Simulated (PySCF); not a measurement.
Structure problem from calculated spectra and properties.

Formula: C2H5BrOSi.

| Property | Result |
| --- | --- |
| UV, strongest line | among the 10 lowest singlet transitions: S3 at 6.02 eV (206 nm, f = 0.145) [TDDFT B3LYP/def2-SVPD] |
| UV, first state | lowest singlet excitation: 5.16 eV (241 nm, f = 0.000) [TDDFT B3LYP/def2-SVPD] |
| NMR, other nuclei | isotropic shieldings of nuclei other than C and H, by class: 222 (1 O), 383 (1 Si), 2262 (1 Br) ppm [GIAO KT2/pcSseg-2] |
| Valence photoelectron | vertical ionisation energy: 8.81 eV [ΔSCF B3LYP/def2-SVPD] |
| Triplet | lowest triplet excitation (Tamm–Dancoff): 4.08 eV [TDA B3LYP/def2-SVPD] |
| 13C NMR | chemical shifts (computed TMS as zero) by class: 146.5 (1 C), 94.7 (1 C) ppm [GIAO KT2/pcSseg-2] |
| Dipole | 0.68 D [B3LYP/def2-SVPD] |
| XPS | Si2p3/2 107.8, C1s 291.2, C1s 292.4, O1s 538.8, Si1s 1847.7 eV [ΔSCF SCAN, pcX-2 on the ionised atom, pcseg-1 elsewhere, spin-free X2C, 2p3/2 from a spin–orbit splitting computed afterwards within the 2p shell] |
| Rotational structure | rotational constants A, B, C: 4.373, 1.493, 1.130 GHz [PBE0-D3(BJ)/def2-SVP] |

Electronic properties: PySCF, gas phase, density fitting. Levels stand in brackets. Isolated species at its PBE0-D3(BJ)/def2-SVP geometry (one conformer only). The calculation (core ionisation apart) is non-relativistic and has no spin–orbit coupling, an omission that weighs most on bromine. NMR classes are plain means over equivalent atoms (diastereotopic ones count apart unless rotation or inversion swaps them), as if these changed places fast.

Question: What is the compound? Reason from the data.

Answer: Numbering: `[SiH3:1][O:2]/[CH:3]=[CH:4]\[Br:5]`. Its formula, C2H5BrOSi, gives 1 degree of unsaturation: 0 rings and 1 π bond in the structure found. 2 carbons fall into 2 classes; from least to most shielded: vinylic carbon bearing oxygen [C3] (146.5 ppm), alkene CH carbon [C4] (94.7 ppm). The other shieldings belong to: 222 ppm, silyl ether oxygen [O2]; 383 ppm, oxygen-bound silicon [Si1]; 2262 ppm, vinyl bromine [Br5]. The core levels belong to: Si2p3/2 107.8 eV, oxygen-bound silicon [Si1]; C1s 291.2 eV, alkene CH carbon [C4]; C1s 292.4 eV, vinylic carbon bearing oxygen [C3]; O1s 538.8 eV, silyl ether oxygen [O2]; Si1s 1847.7 eV, oxygen-bound silicon [Si1]. No core level of Br was computed. The hole state at 292.4 eV has ⟨S²⟩ = 0.83 against 0.75, so that value is less sure. The first electron is taken from the HOMO, whose largest Löwdin shares are 0.29 on the vinyl bromine, 0.28 on the alkene CH carbon, 0.20 on the vinylic carbon bearing oxygen and 0.16 on the silyl ether oxygen. By its constants the optimised geometry is an asymmetric top. Structure: `[SiH3]O/C=C\Br`. Computed isomers that give other values at the same levels: `C=CO[SiH2]Br` (13C chemical shifts (computed TMS as zero) by class: 151.3 (1 C), 92.3 (1 C) ppm); `CC(=O)[SiH2]Br` (rotational constant A: 5.603 GHz; this holds for the one conformer computed). The assignments are read from this structure; whether some other isomer fits the data as well wasn't checked. NMR values of atoms bound to Br lack the spin–orbit term that these neighbours bring.

Conformer computed: `[SiH3:1][O:2]/[CH:3]=[CH:4]\[Br:5]`: Si1–O2–C3–C4 16°.

Timing: 6 timed runs behind this (inputs of 10 atoms) needed 49 s to 2.3 min of wall time each (median 72 s), on one thread of Arm Neoverse N1 or Intel Xeon at 2.5 GHz (where recorded). Of these: KT2/pcSseg-2 NMR shielding (2 runs), 49 to 77 s each; TDDFT B3LYP/def2-SVPD, 67 s; PBE0-D3(BJ)/def2-SVP geometry optimisation (2 runs), 82 s to 2.3 min each. This isn't a like-for-like benchmark. Some hosts were shared with other jobs, which can slow a run.
